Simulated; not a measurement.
Reactions of `CB(C)N[SiH3]`.

Computed with an electronic-structure code on PBE0-D4/def2-TZVP structures; ΔE is electronic, products minus reactants. CCSD(T)/CBS adds triple-zeta CCSD(T) − MP2 to the extrapolated MP2 energy (def2 sets, frozen cores). This one scheme is used for every species. For Ge, Se outer-core shells are correlated without core-valence functions, which leaves a few kJ/mol of doubt a bond. Scalar relativity is left out up to krypton. One conformer a species, not always the lowest.

Task: Order these by ΔE at CCSD(T)/CBS, lowest first. (An estimate is asked.)
A. `CB(C)N[SiH3]` + `C=C[SiH2]N` → `C=C[SiH2]N[SiH3]` + `CB(C)N`
B. `CB(C)N[SiH3]` + `OC(F)(F)F` → `FC(F)(F)O[SiH3]` + `CB(C)N`
C. `CB(C)N[SiH3]` + `[AlH2][SeH]` → `[AlH2][Se][SiH3]` + `CB(C)N`
D. `CB(C)N[SiH3]` + HCl → `CB(C)Cl` + `N[SiH3]`
E. `CB(C)N[SiH3]` + `O[CH2][GeH3]` → `CB(C)CO` + `[SiH3][NH][GeH3]`
F. `CB(C)N[SiH3]` → `BN(C)[SiH2]C`

Result: B (-10.7 kcal/mol), C (-6.3 kcal/mol), A (-4.3 kcal/mol), D (+6.3 kcal/mol), F (+17.8 kcal/mol), E (+21.9 kcal/mol).

Largest T1 diagnostic: 0.012, for `BN(C)[SiH2]C`.

Wall times of runs on species here (2 to 15 atoms): PBE0-D4/def2-TZVP relaxation (15 runs), 0.65 s to 1.7 min each; PBE0-D4/def2-TZVP vibrational analysis (14 runs), 1.5 s to 5.3 min each. They ran on 2 to 4 threads of various AMD EPYC and Arm Neoverse processors (where recorded). Some hosts were shared, so the times are rough. The program was a development build.
